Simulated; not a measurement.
Someone proposes this structure and relaxes it. [MnH4]−, multiplicity 5.

```xyz
5

Mn     0.0245     0.0566    -0.0088
H     -0.0094     0.0001     1.7069
H      1.6102    -0.0381    -0.5611
H     -0.8130     1.3534    -0.5847
H     -0.8123    -1.3720    -0.5523
```
Charge -1, spin multiplicity 5.

**Question.** Does this structure survive relaxation with r2SCANh/def2-TZVPD, unrestricted, and what comes out?

**Answer.** After 9 energy evaluations the energy has fallen by 117.5 kJ/mol and the intended bonds are there, in a shape that is square planar. The end point (D4h): minimum.

Final geometry:
Bonds (Å): Mn1–H2 1.680, Mn1–H3 1.680, Mn1–H4 1.680, Mn1–H5 1.680; angles (°): H2–Mn1–H3 90.0, H2–Mn1–H4 90.0, H2–Mn1–H5 179.9, H3–Mn1–H4 179.9, H3–Mn1–H5 90.0, H4–Mn1–H5 90.0.

No other multiplicity that converged ends lower. <S²> is 6.11 against 6.00 for a pure state. Bonds are judged by distance (1.2 times the sum of covalent radii, 1.32 for bridging hydrogen, 1.5 where pieces are held stiffly; atoms across a flat four-ring of two O, N, S or halogen bridges, and doubly bridged s-block atoms, are not joined).
